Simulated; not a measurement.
CH3NOSn⁺, that is Sn(NCO)H3 with one electron fewer. Total charge 1; doublet. Geometry r2SCAN-D4/def2-SVP, that of the neutral singlet; atoms count from 1.

```xyz
7

Sn   -0.417    0.326    1.036
N     0.327    0.087   -0.841
C     0.724   -0.520   -1.802
O     1.121   -1.063   -2.770
H    -1.861   -0.583    1.104
H    -0.677    2.004    1.170
H     0.783   -0.251    2.104
```

In the def2 sets Sn takes a core potential; there is no spin–orbit coupling.

(1) Estimate the Mulliken populations from the PBE0/def2-TZVP orbitals of the program.

(2) Where does the spin sit?

(3) And the Mayer bond orders between heavy atoms (over 0.3)?

Answers

(1) 
| atom | charge (e) | spin (α − β) |
| --- | --- | --- |
| Sn1 | 0.50 | -0.02 |
| N2 | -0.19 | 0.57 |
| C3 | 0.42 | -0.13 |
| O4 | 0.00 | 0.39 |
| H5 | 0.10 | 0.09 |
| H6 | 0.07 | -0.01 |
| H7 | 0.11 | 0.11 |
Mulliken values depend strongly on the basis.

(2) Summed by element: Sn -0.02, N 0.57, C -0.13, O 0.39, H 0.20, of 1 unpaired in all. Largest on single atoms: N2 0.57, O4 0.39, C3 -0.13.

(3) Sn1–N2 0.70 (2.03 Å); N2–C3 1.91 (1.20 Å); C3–O4 2.09 (1.18 Å).
